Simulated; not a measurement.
Consider the substitution at a C–Si bond: `C[SiH](F)I` + `CC(=N)[SiH3]` → `C/N=C(\C)[SiH3]` + `F[SiH2]I`.

Calculated with an electronic-structure code (gas phase, PBE0-D4/def2-TZVP geometries, no zero-point term in ΔE). CBS: MP2 limit from def2 TZ/QZ plus the TZ coupled-cluster correction, frozen cores. Functionals use def2-TZVPP. B3LYP here is the variant with VWN-RPA as its local correlation; programs differ in this. Elements past krypton have def2 core potentials. For I outer-core shells are correlated without core-valence functions, which leaves a few kJ/mol of doubt a bond. One conformer a species, not always the lowest.

`C[SiH](F)I`:

```xyz
8

C     0.849   -0.589    0.044
Si   -0.590    0.543   -0.192
F    -1.442    0.060   -1.453
I    -2.047    0.492    1.758
H     1.450   -0.265    0.897
H     0.511   -1.611    0.228
H     1.479   -0.582   -0.850
H    -0.209    1.952   -0.430
```

`CC(=N)[SiH3]`:

Cartesian coordinates in Å:
```
C -0.710 -1.182 0.694
C -0.530 0.090 -0.077
N -1.562 0.705 -0.495
Si 1.240 0.713 -0.385
H -0.202 -2.011 0.191
H -1.771 -1.413 0.794
H -0.261 -1.095 1.689
H -1.311 1.554 -1.005
H 1.150 1.973 -1.168
H 2.023 -0.300 -1.143
H 1.935 0.965 0.905
```

`C/N=C(\C)[SiH3]`:

Cartesian coordinates in Å:
```
C -1.167 1.274 1.192
N -0.963 0.693 -0.118
C 0.015 -0.105 -0.287
C 0.992 -0.498 0.789
Si 0.209 -0.817 -2.024
H -2.054 1.905 1.174
H -1.303 0.506 1.964
H -0.312 1.890 1.497
H 1.495 0.386 1.197
H 0.475 -0.984 1.623
H 1.756 -1.183 0.419
H -0.853 -0.306 -2.919
H 0.156 -2.305 -1.953
H 1.554 -0.456 -2.555
```

`F[SiH2]I`:

Cartesian coordinates in Å:
```
F 1.040 0.035 1.255
Si 0.154 -0.095 -0.062
I -1.972 1.010 0.293
H -0.087 -1.528 -0.319
H 0.865 0.578 -1.168
```

```tsv
level	ΔE (kJ/mol)	difference from CCSD(T)/CBS
PBE0-D4	85.4	0.0
B3LYP-D4	82.3	-3.1
ωB97X-V	82.6	-2.8
B2PLYP	83.6	-1.8
PBE	84.2	-1.2
r2SCAN	87.5	2.1
HF/def2-TZVPP	82.1	-3.3
HF/def2-QZVPP	81.9	-3.5
MP2/def2-QZVPP	86.1	0.7
CCSD/CBS(def2)	85.9	0.5
CCSD(T)/CBS	85.4	0
```

Largest T1 diagnostic among the species: 0.012.

CCSD(T)/CBS has its own doubt, a few kJ/mol and more with outer-core shells, so smaller differences from it don't rank the levels.

Wall times of runs on species here (5 to 14 atoms): PBE0-D4/def2-TZVPP single point (4 runs), 1.4 to 3.8 s each; B3LYP-D4/def2-TZVPP single point (4 runs), 1.8 to 6.5 s each; wB97X-V/def2-TZVPP single point (4 runs), 3.3 to 12 s each; PBE0-D4/def2-TZVP relaxation (4 runs), 9.5 to 54 s each; PBE0-D4/def2-TZVP vibrational analysis (3 runs), 22 s to 3.3 min each; CCSD(T)/def2-TZVPP single point (4 runs), 10 s to 7.9 min each. They ran on 2 to 4 threads of Arm Neoverse V1 (where recorded). Some hosts were shared, and the program was a development build.
